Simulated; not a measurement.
Reactions of FGeH₅SSi (`[F][GeH2][SiH2]S`).

Program: an electronic-structure code. Geometries: PBE0-D4/def2-TZVP. ΔE: electronic, gas phase. CCSD(T)/CBS adds triple-zeta CCSD(T) − MP2 to the extrapolated MP2 energy (def2 sets, frozen cores). This one scheme is used for every species. DFT in def2-TZVPP. def2 core potentials past Kr. For Ge, I, Se outer-core shells are correlated without core-valence functions, which leaves a few kJ/mol of doubt a bond. Scalar relativity is left out up to krypton. Each species was taken in one conformer, which may not be the lowest.

| reaction | CCSD(T)/CBS(def2) (eV) |
| --- | --- |
| `[F][GeH2][SiH2]S` + `CCN` → `NC[SiH2]S` + `[CH3][GeH2][F]` | ? |
| `[F][GeH2][SiH2]S` + `[SiH3]S` → `[SiH3]S[SiH2]S` + `[F][GeH3]` | -0.61 |
| `[F][GeH2][SiH2]S` + `CCI` → `S[SiH2][GeH3]` + `CC(F)I` | 1.31 |
| `[F][GeH2][SiH2]S` + `Cl[SiH]1CCO1` → `[F][GeH2][SiH2]Cl` + `S[SiH]1CCO1` | 0.08 |
| `[F][GeH2][SiH2]S` + `OCO[SiH2]O` → `O[SiH2][GeH2][F]` + `O[SiH2]OCS` | -0.40 |
| `[F][GeH2][SiH2]S` + HI → `[F][GeH2][I]` + `[SiH3]S` | ? |
| `[F][GeH2][SiH2]S` + `OCO` → `OCO[SiH2]S` + `[F][GeH3]` | -0.91 |
| `[F][GeH2][SiH2]S` + `C[SeH]` → `C[Se][GeH2][F]` + `[SiH3]S` | ? |
| `[F][GeH2][SiH2]S` + `C[SiH2]N` → `C[SiH2][GeH2][F]` + `N[SiH2]S` | -0.12 |
| `[F][GeH2][SiH2]S` + `BCS` → `BC[S][GeH2][F]` + `[SiH3]S` | -0.51 |

(1) Fill in the missing values. (An estimate is asked.)

Largest T1 diagnostic: 0.012, for `O[SiH2][GeH2][F]`.

Results:

(1) The program gave: `[F][GeH2][SiH2]S` + `CCN` → `NC[SiH2]S` + `[CH3][GeH2][F]`: -0.18 eV; `[F][GeH2][SiH2]S` + HI → `[F][GeH2][I]` + `[SiH3]S`: -0.77 eV; `[F][GeH2][SiH2]S` + `C[SeH]` → `C[Se][GeH2][F]` + `[SiH3]S`: -0.59 eV.

Wall-clock times of runs on species here (2 to 11 atoms): PBE0-D4/def2-TZVPP single point (27 runs), 0.35 to 8.5 s each on 2 to 4 threads; CCSD(T)/def2-TZVPP single point (27 runs), 0.8 s to 5.1 min each on 2 to 4 threads, plus one NVIDIA H100 GPU for one of the runs. They ran on various AMD EPYC, Arm Neoverse and Intel Xeon processors (where recorded). Some hosts and some GPUs were shared, and the program was a development build.
